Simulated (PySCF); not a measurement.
Isomers of C2H12OSi3, one GFN2-xTB conformer each. Single-point energies are computed at PBE0/pcSseg-1 (PySCF, gas phase, no added dispersion term), electronic only.

```json
{"SMILES": "[SiH3]OCC([SiH3])[SiH3]", "GFN2-xTB relative energy (kcal/mol)": "35.3"}
{"SMILES": "C[SiH](C)O[SiH2][SiH3]", "GFN2-xTB relative energy (kcal/mol)": "10.5"}
{"SMILES": "[SiH3]CC[SiH2]O[SiH3]", "GFN2-xTB relative energy (kcal/mol)": "0.0"}
{"SMILES": "CCO[SiH]([SiH3])[SiH3]", "GFN2-xTB relative energy (kcal/mol)": "49.3"}
```

Conformers: `[SiH3:1][O:2][CH2:3][CH:4]([SiH3:5])[SiH3:6]` with Si1–O2–C3–C4 -165°, O2–C3–C4–Si5 -36°; `[CH3:1][SiH:2]([CH3:3])[O:4][SiH2:5][SiH3:6]` with C1–Si2–O4–Si5 -28°, Si2–O4–Si5–Si6 61°; `[SiH3:1][CH2:2][CH2:3][SiH2:4][O:5][SiH3:6]` with Si1–C2–C3–Si4 180°, C2–C3–Si4–O5 178°, C3–Si4–O5–Si6 -173°; `[CH3:1][CH2:2][O:3][SiH:4]([SiH3:5])[SiH3:6]` with C1–C2–O3–Si4 -160°, C2–O3–Si4–Si5 179°.

Task: What does PBE0/pcSseg-1 give for the same structures?

Result: 
```tsv
SMILES	PBE0/pcSseg-1 E (Eh)	PBE0/pcSseg-1 (kcal/mol)	GFN2-xTB (kcal/mol)	point group
C[SiH](C)O[SiH2][SiH3]	-1026.61778	0.0	10.5	C1
[SiH3]CC[SiH2]O[SiH3]	-1026.59334	15.3	0.0	–
CCO[SiH]([SiH3])[SiH3]	-1026.54149	47.9	49.3	C1
[SiH3]OCC([SiH3])[SiH3]	-1026.53153	54.1	35.3	C1
```

GFN2-xTB puts [SiH3]CC[SiH2]O[SiH3] lowest instead; measured from each level's own lowest isomer, the values differ by up to 18.8 kcal/mol ([SiH3]OCC([SiH3])[SiH3]: 35.3 against 54.1). As drawn, the lowest has an Si–Si bond, which the highest lacks.

Task: Which frontier levels, dipoles and rotational constants go with these structures?

Result: 
```json
{"SMILES": "C[SiH](C)O[SiH2][SiH3]", "HOMO (eV, PBE0/pcSseg-1)": "-7.88", "LUMO (eV)": "-0.57", "dipole (D)": "0.81", "A, B, C (MHz)": "3075, 907.8, 755.3"}
{"SMILES": "[SiH3]CC[SiH2]O[SiH3]", "HOMO (eV, PBE0/pcSseg-1)": "-7.78", "LUMO (eV)": "0.20", "dipole (D)": "0.29", "A, B, C (MHz)": "6569, 511.7, 485.5"}
{"SMILES": "CCO[SiH]([SiH3])[SiH3]", "HOMO (eV, PBE0/pcSseg-1)": "-7.73", "LUMO (eV)": "-0.84", "dipole (D)": "1.28", "A, B, C (MHz)": "1701, 1202, 778.0"}
{"SMILES": "[SiH3]OCC([SiH3])[SiH3]", "HOMO (eV, PBE0/pcSseg-1)": "-8.24", "LUMO (eV)": "0.22", "dipole (D)": "1.41", "A, B, C (MHz)": "3049, 890.4, 719.3"}
```

Time and hardware: 4 timed runs behind this (PBE0/pcSseg-1 NMR shielding; inputs of 18 atoms) took 46 to 66 s of wall time each, on one thread of Arm Neoverse N1 (where recorded). Some hosts were shared with other jobs, which can slow a run.
